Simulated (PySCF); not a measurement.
Excitation energies in several basis sets

Species: hexylene glycol, C6H14O2.
Structure used (PBE0-D3(BJ)/def2-SVP), in Å, numbered top down from 1:
```xyz
22
C6H14O2 angstrom
C      1.7915   -1.0628   -2.1123
C      0.4722   -0.4905   -1.6308
O      0.7242    0.7903   -1.1187
C     -0.1802   -1.3971   -0.5874
C     -1.5860   -0.9961   -0.1270
C     -2.0421   -1.9117    1.0043
C     -2.5944   -1.0166   -1.2719
O     -1.4704    0.3384    0.3763
H      2.2663   -0.3599   -2.8118
H      2.4762   -1.2074   -1.2620
H      1.6515   -2.0272   -2.6234
H     -0.2068   -0.4300   -2.5102
H     -0.0382    1.0175   -0.5645
H      0.4785   -1.4210    0.2978
H     -0.2335   -2.4263   -0.9783
H     -2.0987   -2.9600    0.6744
H     -3.0424   -1.6188    1.3636
H     -1.3404   -1.8469    1.8485
H     -2.3165   -0.2979   -2.0558
H     -3.5989   -0.7485   -0.9043
H     -2.6640   -2.0164   -1.7257
H     -2.3521    0.6642    0.5875
```

TDDFT with PBE0 (PySCF), vertical singlets, core orbitals frozen in the response, spherical d and f functions. The structure is a single PBE0-D3(BJ)/def2-SVP conformer in the gas phase; no vibrational or solvent corrections.

Task: How do the low singlets change with the basis? Take 6-31G*, 6-31+G*, def2-SVP and def2-SVPD.

Result: 

```
    basis  functions  diffuse  S1 (eV)  S2 (eV)  S3 (eV)  S4 (eV)  S5 (eV)  LUMO (eV)  α (au)
   6-31G*        140       no     7.55     8.01     8.89     8.94     8.98       1.76    71.2
  6-31+G*        172      yes     6.35     6.90     7.06     7.21     7.41       0.00    80.5
 def2-SVP        182       no     7.12     7.66     8.24     8.47     8.47       1.12    73.8
def2-SVPD        278      yes     6.60     7.11     7.45     7.69     7.78       0.20    84.7
```

States are compared by their number. Against the largest diffuse basis here (def2-SVPD, itself not a converged limit), sets without diffuse functions differ by up to 0.95 eV in S1 and 1.20 eV in S5; the smaller diffuse sets differ by up to 0.25 and 0.37 eV. State by state, the largest deviation of a set without diffuse functions is S1 0.95, S2 0.89, S3 1.44, S4 1.25, S5 1.20 eV. The same number needn't mean the same state in each row. Against def2-SVPD the polarisability deviates by -16% in 6-31G*, -5% in 6-31+G*, -13% in def2-SVP. A single + in a Pople set puts diffuse functions on heavy atoms only.

Wall-clock times with 22 atoms in the input: TDDFT PBE0/6-31G*, 25 s; TDDFT PBE0/6-31+G*, 29 s; TDDFT PBE0/def2-SVP, 31 s; TDDFT PBE0/def2-SVPD, 9.5 min. They ran on one thread (processor not recorded). Each time covers all that its run computed.
